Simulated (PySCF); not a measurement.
## Circular dichroism: `InChI=1S/C5H10O2S/c1-4-3-5(4)8(2,6)7/h4-5H,3H2,1-2H3/t4-,5-/m0/s1`

Geometry:
| atom | x (Å) | y (Å) | z (Å) |
| --- | --- | --- | --- |
| C1 | -2.024 | 1.158 | 0.093 |
| C2 | -0.869 | 0.348 | 0.625 |
| C3 | -1.041 | -1.091 | 0.994 |
| C4 | -0.249 | -0.720 | -0.220 |
| S5 | 1.532 | -0.882 | -0.077 |
| C6 | 2.159 | 0.544 | -1.014 |
| O7 | 1.958 | -2.078 | -0.749 |
| O8 | 1.898 | -0.714 | 1.303 |
| H9 | -2.612 | 1.558 | 0.916 |
| H10 | -2.671 | 0.541 | -0.526 |
| H11 | -1.665 | 1.992 | -0.507 |
| H12 | -0.173 | 0.906 | 1.239 |
| H13 | -0.478 | -1.466 | 1.835 |
| H14 | -2.003 | -1.560 | 0.851 |
| H15 | -0.611 | -0.943 | -1.210 |
| H16 | 3.240 | 0.520 | -0.970 |
| H17 | 1.820 | 0.446 | -2.037 |
| H18 | 1.779 | 1.447 | -0.554 |

Level of theory: TDDFT LC-wPBE/def2-SVPD circular dichroism and optical rotation, one conformer, gas phase in PySCF. Geometry: GFN2-xTB.

The molecule is flexible and this is one conformer; a measurement averages over conformers.

Q: Assign R or S to each stereocentre.

A: C2 S, C4 S.

Q: Which excitations and rotatory strengths does the calculation give?

A: Rotatory strengths R in 10⁻⁴⁰ esu² cm², velocity form and length form (origin at the centre of mass); f in length form.
| state | E (eV) | λ (nm) | f | R (velocity) | R (length) | main |
| --- | --- | --- | --- | --- | --- | --- |
| 1 | 8.35 | 148 | 0.002 | +14.3 | +11.6 | HOMO→LUMO 0.26, HOMO→LUMO+5 0.19 |
| 2 | 8.80 | 141 | 0.102 | -91.5 | -88.5 | HOMO→LUMO 0.49, HOMO→LUMO+1 0.11 |
| 3 | 8.86 | 140 | 0.025 | +19.6 | +19.3 | HOMO−1→LUMO 0.32, HOMO−1→LUMO+3 0.21 |
| 4 | 8.92 | 139 | 0.008 | -11.9 | -12.5 | HOMO→LUMO+1 0.47, HOMO→LUMO+2 0.10 |
| 5 | 9.13 | 136 | 0.003 | +21.7 | +22.9 | HOMO→LUMO+2 0.23, HOMO→LUMO+6 0.14 |
| 6 | 9.18 | 135 | 0.007 | +33.1 | +33.4 | HOMO−2→LUMO 0.26 |
| 7 | 9.31 | 133 | 0.082 | +44.3 | +42.6 | HOMO−1→LUMO 0.11, HOMO→LUMO+3 0.10 |
| 8 | 9.37 | 132 | 0.010 | +6.0 | +6.6 | HOMO−1→LUMO+1 0.33, HOMO−1→LUMO+5 0.14 |
| 9 | 9.45 | 131 | 0.071 | -36.1 | -35.0 | HOMO→LUMO+3 0.20, HOMO→LUMO+5 0.19 |
| 10 | 9.52 | 130 | 0.022 | +5.4 | +4.2 | HOMO−3→LUMO+1 0.15, HOMO−2→LUMO+1 0.12 |
| 11 | 9.59 | 129 | 0.017 | +1.6 | +2.7 | HOMO−2→LUMO+1 0.12, HOMO−1→LUMO+2 0.09 |
| 12 | 9.61 | 129 | 0.002 | -2.4 | -1.9 | HOMO−3→LUMO 0.22 |

Among the states computed, the strongest CD band (largest |R|) is state 2. The largest dissymmetry factor in size, g = 4R/(D+G), with D and G the electric and magnetic dipole strengths, is +0.1 for state 5 (velocity form, f = 0.003), among bands with |R| over 0.5. The mirror image has the same energies and oscillator strengths and all R with the opposite sign.

The PySCF run behind this (18 atoms in its input) took 3.5 min of wall time on one thread of Arm Neoverse N1, with a peak memory of 1.1 GiB. The host was shared with other jobs, which can slow a run.
